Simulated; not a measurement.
Results of a calculation; reference values are marked as such.
Question: Coherent X-ray form factor from a spherical all-electron density. Code: a radial shooting solver on a logarithmic mesh with Libxc functionals. Model: non-relativistic Kohn-Sham, TPSS, spin-polarised, spherical densities, point nucleus; meta-GGA in the generalised Kohn-Sham scheme.

| sin(theta)/lambda (1/angstrom) | f0 (electrons) |
|---|---|
| 0.05 | 78.422 |
| 0.1 | 76.760 |
| 0.15 | 74.206 |
| 0.2 | 71.021 |
| 0.25 | 67.472 |
| 0.3 | 63.792 |
| 0.4 | 56.679 |
| 0.5 | 50.453 |
| 0.6 | 45.273 |
| 0.8 | 37.375 |
| 1 | 31.314 |
| 1.25 | 25.122 |
| 1.5 | 20.419 |
| 2 | 15.105 |

The species is in the configuration that NIST lists as its ground one. Which atom or ion scatters so?

Answer: The astatine ion At6+, [Xe] 4f14 5d10 6s1. Extrapolating in s^2 from the first two rows gives f0(0) = 79.0, near the electron count 79; among species with that count, the fall with angle is slower the higher Z, and the table is that of Z = 85; from so few rows the species is fixed only to a neighbour or two.

Run time: the calculation behind this took 0.31 s (wall time) on one thread (processor not recorded).
